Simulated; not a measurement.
Geometry optimisation, DFT PBE, scalar-relativistic, plane waves, PAW.

Input:

```yaml
accuracy: low
crystal:
  lattice:
    - [8.004449, 0.0, 0.0]
    - [4.002224, 6.932056, 0.0]
    - [0.0, 0.0, 18.174753]
  atoms:
    - { symbol: H, position: [0.1666667, 0.1666667, 0.0550214] }
    - { symbol: H, position: [0.6666667, 0.1666667, 0.0550214] }
    - { symbol: H, position: [0.1666667, 0.6666667, 0.0550214] }
    - { symbol: H, position: [0.6666667, 0.6666667, 0.0550214] }
    - { symbol: Ge, position: [0.1666667, 0.1666667, 0.1403045] }
    - { symbol: Ge, position: [0.6666667, 0.1666667, 0.1403045] }
    - { symbol: Ge, position: [0.1666667, 0.6666667, 0.1403045] }
    - { symbol: Ge, position: [0.6666667, 0.6666667, 0.1403045] }
    - { symbol: Ge, position: [-0.1666667, 0.3333333, 0.1852543] }
    - { symbol: Ge, position: [0.3333333, 0.3333333, 0.1852543] }
    - { symbol: Ge, position: [-0.1666667, 0.8333333, 0.1852543] }
    - { symbol: Ge, position: [0.3333333, 0.8333333, 0.1852543] }
    - { symbol: Ge, position: [-0.1666667, 0.3333333, 0.3201035] }
    - { symbol: Ge, position: [0.3333333, 0.3333333, 0.3201035] }
    - { symbol: Ge, position: [-0.1666667, 0.8333333, 0.3201035] }
    - { symbol: Ge, position: [0.3333333, 0.8333333, 0.3201035] }
    - { symbol: Ge, position: [0.0, 0.0, 0.3650533] }
    - { symbol: Ge, position: [0.5, 0.0, 0.3650533] }
    - { symbol: Ge, position: [0.0, 0.5, 0.3650533] }
    - { symbol: Ge, position: [0.5, 0.5, 0.3650533] }
    - { symbol: H, position: [0.5, 0.0, 0.4497862] }
    - { symbol: H, position: [0.0, 0.5, 0.4497862] }
    - { symbol: H, position: [0.5, 0.5, 0.4497862] }
basis:
  ecutwfc: 420.0
kpoints:
  mp_grid: { grid: [2, 2, 1] }
hamiltonian:
  xc: pbe
  pseudopotentials: { kind: paw, paw: { folder: soft_1 } }
scf:
  occupations: { method: fermi_dirac, width: 0.02 }
  lower_state_search: "off"
relax:
  f_tol: 0.08
  max_steps: 25
  adjacent_minimum: "off"
  constraints: [{ sites: [0, 1, 2, 3, 4, 5, 6, 7] }]
```

Launched with:

```bash
$ dft run input.yaml --threads 4 --pin off --max-ram 10240MiB --backend cpu --events-out ev --progress --plain --runs-dir out
```

Problem. Where does it end, and by what steps?

Solution. It converged. Limits of this set-up: thin slab, slab without dipole correction, odd electron count without spin, a typed lattice constant that wasn't relaxed here, low accuracy level. After 4 steps the energy has fallen by 0.488 eV; Ge17 moved furthest, 0.57 Å.

```
step  energy less start (eV)  largest force component (eV/Å)  accepted
   0                  0.0000                           0.478       yes
   1                 -0.1596                           1.114       yes
   2                 -0.4158                           0.745       yes
   3                 -0.4816                           0.204       yes
   4                 -0.4883                           0.026       yes
```

```xyz
23
Lattice="8.0044 0.0000 0.0000 4.0022 6.9321 0.0000 0.0000 0.0000 18.1748" Properties=species:S:1:pos:R:3
H 2.001 1.155 1.000
H 6.003 1.155 1.000
H 4.002 4.621 1.000
H 8.004 4.621 1.000
Ge 2.001 1.155 2.550
Ge 6.003 1.155 2.550
Ge 4.002 4.621 2.550
Ge 8.004 4.621 2.550
Ge 0.000 2.307 3.405
Ge 4.002 2.311 3.381
Ge 2.004 5.778 3.405
Ge 6.001 5.778 3.405
Ge 0.000 2.174 5.859
Ge 4.002 2.311 5.833
Ge 2.119 5.845 5.859
Ge 5.885 5.845 5.859
Ge 0.000 0.000 7.208
Ge 4.002 -0.037 6.612
Ge 1.969 3.485 6.612
Ge 6.036 3.485 6.612
H 4.002 0.011 8.168
H 2.010 3.461 8.168
H 5.994 3.461 8.168
```

Whether the end is a true minimum wasn't checked by a vibrational analysis.

Run time: 33 s on 4 threads of AMD EPYC 7R43 64-Core Processor (Zen 3) (shared host), peak memory 1.7 GiB.
